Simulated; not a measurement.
Results of a calculation; reference values are marked as such.
Ra I, configuration [Rn] 5f2 (not the ground configuration).

Code: a radial shooting solver on a logarithmic mesh with Libxc functionals. Model: Dirac Kohn-Sham, PBE, spin-unpolarised, spherical densities, point nucleus; open shells are shared between the two j in proportion to 2j + 1.

Energy parts (hartree):
total: -25049.9210
kinetic: 30050.5094
electron-nucleus: -64099.7938
Hartree: 9441.0124
exchange-correlation: -441.6490

Orbitals (lengths in bohr, moments of r in powers of bohr; r(90%) holds 90 % of the orbital's charge):
| orbital | occ. | eigenvalue (hartree) | <r^2> | <r> | r(90%) |
|---|---|---|---|---|---|
| 1s1/2 | 2 | -3822.904 | 0.0002958 | 0.01455 | 0.0268 |
| 2s1/2 | 2 | -701.8964 | 0.004392 | 0.06041 | 0.0953 |
| 2p1/2 | 2 | -675.6662 | 0.003055 | 0.04921 | 0.0829 |
| 2p3/2 | 4 | -562.5997 | 0.004227 | 0.05890 | 0.0957 |
| 3s1/2 | 2 | -174.1503 | 0.02841 | 0.1571 | 0.232 |
| 3p1/2 | 2 | -162.2823 | 0.02565 | 0.1480 | 0.224 |
| 3p3/2 | 4 | -136.5434 | 0.03185 | 0.1655 | 0.248 |
| 3d3/2 | 4 | -117.5123 | 0.02405 | 0.1431 | 0.223 |
| 3d5/2 | 6 | -112.1779 | 0.02571 | 0.1484 | 0.229 |
| 4s1/2 | 2 | -42.80237 | 0.1334 | 0.3436 | 0.492 |
| 4p1/2 | 2 | -37.53785 | 0.1340 | 0.3429 | 0.497 |
| 4p3/2 | 4 | -30.98564 | 0.1628 | 0.3786 | 0.547 |
| 4d3/2 | 4 | -22.53187 | 0.1647 | 0.3779 | 0.561 |
| 4d5/2 | 6 | -21.31547 | 0.1742 | 0.3888 | 0.576 |
| 4f5/2 | 6 | -10.25082 | 0.1749 | 0.3850 | 0.602 |
| 4f7/2 | 8 | -9.94839 | 0.1799 | 0.3907 | 0.610 |
| 5s1/2 | 2 | -8.98317 | 0.5997 | 0.7323 | 1.04 |
| 5p1/2 | 2 | -7.02869 | 0.6631 | 0.7682 | 1.10 |
| 5p3/2 | 4 | -5.59234 | 0.8107 | 0.8495 | 1.21 |
| 5d3/2 | 4 | -2.76498 | 1.094 | 0.9797 | 1.44 |
| 5d5/2 | 6 | -2.56137 | 1.165 | 1.011 | 1.48 |
| 6s1/2 | 2 | -1.40029 | 3.163 | 1.682 | 2.40 |
| 6p1/2 | 2 | -0.88724 | 4.142 | 1.918 | 2.78 |
| 6p3/2 | 4 | -0.68171 | 5.295 | 2.168 | 3.14 |
| 5f5/2 | 0.857143 | -0.01874 | 94.25 | 8.252 | 15.1 |
| 5f7/2 | 1.14286 | -0.01695 | 119.5 | 9.642 | 16.3 |

The highest occupied level is 5f7/2 at -0.461 eV. Summed over all electrons, <r^2> = 276.2 bohr^2, which gives a Langevin (diamagnetic) susceptibility term of -219 x 10^-6 cm^3/mol.

The run behind this needed 0.29 s on one thread (processor not recorded).
